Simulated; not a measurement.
Np21+, configuration [Xe] 4f14 5d4.

Method: Dirac Kohn-Sham, PBE, spin-unpolarised, spherical densities, finite nucleus; open shells fill j = l - 1/2 first; Fermi nuclear charge, rms radius 5.7436 fm; computed with a radial shooting solver on a logarithmic mesh with Libxc functionals.

Energy parts (eV):
| part | energy |
|---|---|
| total | -781118.01 |
| kinetic | 961704.90 |
| electron-nucleus | -1986249.39 |
| Hartree | 256212.88 |
| exchange-correlation | -12786.40 |

Orbitals (lengths in bohr, moments of r in powers of bohr):
orbital,occ.,eigenvalue (eV),<r^2>
1s1/2,2,-119209.5,0.0002542
2s1/2,2,-22742.06,0.003736
2p1/2,2,-21978.54,0.002565
2p3/2,4,-17939.43,0.003728
3s1/2,2,-6108.897,0.02415
3p1/2,2,-5756.503,0.02165
3p3/2,4,-4822.188,0.02774
3d3/2,4,-4258.003,0.02078
3d5/2,6,-4069.360,0.02240
4s1/2,2,-1904.381,0.1112
4p1/2,2,-1743.859,0.1106
4p3/2,4,-1497.151,0.1373
4d3/2,4,-1239.824,0.1358
4d5/2,6,-1194.314,0.1441
4f5/2,6,-856.1998,0.1348
4f7/2,8,-844.0735,0.1387
5s1/2,2,-755.0674,0.4444
5p1/2,2,-689.5378,0.4715
5p3/2,4,-622.6317,0.5652
5d3/2,4,-521.5739,0.6443
5d5/2,0,-510.0056,0.6739
6s1/2,0,-399.3075,1.391
6p1/2,0,-370.7507,1.503
6p3/2,0,-345.2781,1.726

The highest occupied level is 5d3/2 at -521.57 eV. The density falls to 0.001 e/bohr^3 at r = 1.72 bohr. Summed over all electrons, <r^2> = 11.44 bohr^2, which gives a Langevin (diamagnetic) susceptibility term of -9.06 x 10^-6 cm^3/mol.

Time and hardware: the calculation behind this took 0.16 s (wall time) on one thread (processor not recorded).
